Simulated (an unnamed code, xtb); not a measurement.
PBE against PBE0 for Ge2H2O2, multiplicity 1. Each level is taken at its own relaxed geometries (xtb for GFN2-xTB; the unnamed code for the rest; where no basis is named, def2-TZVP; correlated levels with the program's default frozen cores; DFT functionals carry a dispersion term only where D3 is named).

The structure compared is the lowest at PBE0 among those that both levels reach and that pass the checks made (modes over 15 cm⁻¹, clear bonding, no singlet with degenerate open orbitals and, where defined, T1 under 0.022 for singlets or 0.03 for open shells and <S²> within 0.1 of the pure value). Its geometry at PBE0:

```xyz
6

Ge    -0.5898     0.0052     0.0006
O      0.7133     0.3769     1.1844
Ge     2.0371    -0.0179    -0.0021
O      0.7041    -0.3894    -1.1858
H     -1.4219     1.2348    -0.3938
H     -1.4426    -1.2096     0.3966
```
Charge 0, spin multiplicity 1.

```csv
quantity,GFN2-xTB,PBE,PBE0,MP2
[O]=[GeH][GeH]=[O] (C2h) above [O]1[Ge][O][GeH2]1 (C2v) (kcal/mol),50.6,[?],88.2,-
[O]=[Ge]1[O][GeH2]1 (Cs) above [O]1[Ge][O][GeH2]1 (C2v) (kcal/mol),-,[?],64.6,62.6
[OH][Ge@H]1[O][Ge]1 (C1) above [O]1[Ge][O][GeH2]1 (C2v) (kcal/mol),-,[?],27.2,32.7
mean Ge–H bond (Å),1.505,[?],1.536,1.526
mean O–Ge bond (Å),1.816,[?],1.810,1.816
highest mode (cm⁻¹),1950,[?],2167,2241
harmonic zero-point energy (kcal/mol),12.40,[?],14.71,14.95
```

Q: Estimate the withheld PBE values from the levels shown.

A: 
- [O]=[GeH][GeH]=[O] (C2h) above [O]1[Ge][O][GeH2]1 (C2v) (kcal/mol), PBE: 77.5
- [O]=[Ge]1[O][GeH2]1 (Cs) above [O]1[Ge][O][GeH2]1 (C2v) (kcal/mol), PBE: 57.6
- [OH][Ge@H]1[O][Ge]1 (C1) above [O]1[Ge][O][GeH2]1 (C2v) (kcal/mol), PBE: 23.3
- mean Ge–H bond (Å), PBE: 1.549
- mean O–Ge bond (Å), PBE: 1.838
- highest mode (cm⁻¹), PBE: 2086
- harmonic zero-point energy (kcal/mol), PBE: 13.95

PBE − PBE0: [O]=[GeH][GeH]=[O] (C2h) above [O]1[Ge][O][GeH2]1 (C2v) (kcal/mol) -10.7; [O]=[Ge]1[O][GeH2]1 (Cs) above [O]1[Ge][O][GeH2]1 (C2v) (kcal/mol) -7.0; [OH][Ge@H]1[O][Ge]1 (C1) above [O]1[Ge][O][GeH2]1 (C2v) (kcal/mol) -3.9; mean Ge–H bond (Å) +0.013; mean O–Ge bond (Å) +0.028; highest mode (cm⁻¹) -81; harmonic zero-point energy (kcal/mol) -0.76.

A dash: that level gave no like point that passes the checks.

Energy differences are electronic, without zero-point terms. The ab initio and DFT runs are restricted. MP2 started from a stationary point reached with PBE0/def2-TZVP. Only some starts were tried; other isomers or loose complexes may lie lower. Modes are matched by rank, not by symmetry. 

PBE0 is itself an approximate functional, so these are differences between two approximations. Differences are taken before rounding.
Bonds are judged by distance (1.2 times the sum of covalent radii, 1.32 for bridging hydrogen, 1.5 where pieces are held stiffly; atoms across a flat four-ring of two O, N, S or halogen bridges, and doubly bridged s-block atoms, are not joined).
